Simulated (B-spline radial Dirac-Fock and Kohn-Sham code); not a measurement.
**Atomic uranium: differential elastic cross section for positrons at 79.8 keV**

These are calculated numbers from an atomic code on a B-spline grid; the model is relativistic (Dirac) partial waves in the static field of the Dirac-Fock atom, without polarisation or absorption potentials.

```
θ (°)  dσ/dΩ (a₀²/sr)  Sherman function
    5            3.84             0.000
   10           0.411             0.001
   15           0.106             0.001
   20          0.0387             0.002
   25          0.0174             0.003
   30         0.00902             0.004
   35         0.00518             0.005
   40         0.00320             0.006
   45         0.00209             0.007
   50         0.00143             0.008
   55         0.00101             0.009
   60        0.000741             0.010
   65        0.000558             0.011
   70        0.000431             0.012
   75        0.000340             0.013
   80        0.000274             0.013
   85        0.000225             0.014
   90        0.000187             0.014
   95        0.000158             0.014
  100        0.000136             0.014
  105        0.000118             0.014
  110        0.000104             0.014
  115        9.20e-05             0.013
  120        8.26e-05             0.013
  125        7.50e-05             0.012
  130        6.87e-05             0.012
  135        6.35e-05             0.011
  140        5.93e-05             0.010
  145        5.58e-05             0.009
  150        5.30e-05             0.008
  155        5.07e-05             0.007
  160        4.90e-05             0.005
  165        4.76e-05             0.004
  170        4.67e-05             0.003
  175        4.62e-05             0.001
```

The total elastic cross section is 1.27 a₀², the first transport cross section 0.00607 a₀² and the second, weighted with (3/2) sin²θ, 0.0148 a₀². The mean deflection is ⟨1 − cos θ⟩ = 0.00479, and 0.046 % of the collisions scatter beyond 90°.
